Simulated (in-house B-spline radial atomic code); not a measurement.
# The einsteinium ion Es⁵⁺: [Rn] 5f8

Level of theory: Dirac-Kohn-Sham AM05, spherical fractional occupations, Fermi nucleus of rms radius 5.85048 fm; calculated with a B-spline radial code for spherical atoms.

Z_r = [3n² - l(l+1)]/(2<r>); Z_e = n√(-2ε); the last column is Slater's effective charge. Values are occupation-weighted means over j. An effective charge above Z reflects the relativistic contraction of the inner shells.

```tsv
shell	electrons	ε (eV)	<r> (bohr)	Z_r	Z_e	Slater
1s	2	-138560	0.01221	122.84	100.92	98.70
2s	2	-26684	0.05034	119.18	88.57	94.85
2p	6	-22147	0.04775	104.71	80.69	94.85
3s	2	-6940.3	0.1316	102.60	67.76	87.75
3p	6	-5678.5	0.1363	91.70	61.29	87.75
3d	10	-4468.9	0.1262	83.18	54.37	77.85
4s	2	-1889.5	0.284	84.49	47.14	71.25
4p	6	-1471.4	0.3066	75.01	41.60	71.25
4d	10	-1025.2	0.32	65.63	34.72	59.85
4f	14	-606.21	0.3106	57.96	26.70	48.45
5s	2	-483.94	0.5777	64.91	29.82	41.35
5p	6	-347.44	0.6485	56.29	25.27	41.35
5d	10	-197.37	0.7531	45.81	19.04	27.85
6s	2	-118.68	1.231	43.85	17.72	14.45
6p	6	-83.304	1.474	35.96	14.85	14.45
5f	8	-67.522	1.021	30.86	11.14	18.55
```

The least bound orbital is 5f7/2 at -66.6 eV, while the most diffuse is 6p3/2 (<r> = 1.54 bohr against 1.03 bohr): energy order and size order differ.

Spin-orbit splittings of the orbital energies (j = l + 1/2 above j = l - 1/2 when positive): 2p 5542 eV, 3p 1301 eV, 3d 252.2 eV, 4p 351.9 eV, 4d 62.87 eV, 4f 17.36 eV, 5p 91.2 eV, 5d 13.68 eV, 6p 17.01 eV, 5f 2.146 eV.

For the 1s electron the small component carries 15.1 % of the norm, the zero-frequency Breit interaction raises the level by 662.9 eV, self-energy by 475.2 eV, and vacuum polarisation lowers it by 132.9 eV.

The calculation behind this took 2.7 s of wall time on one thread (processor not recorded).
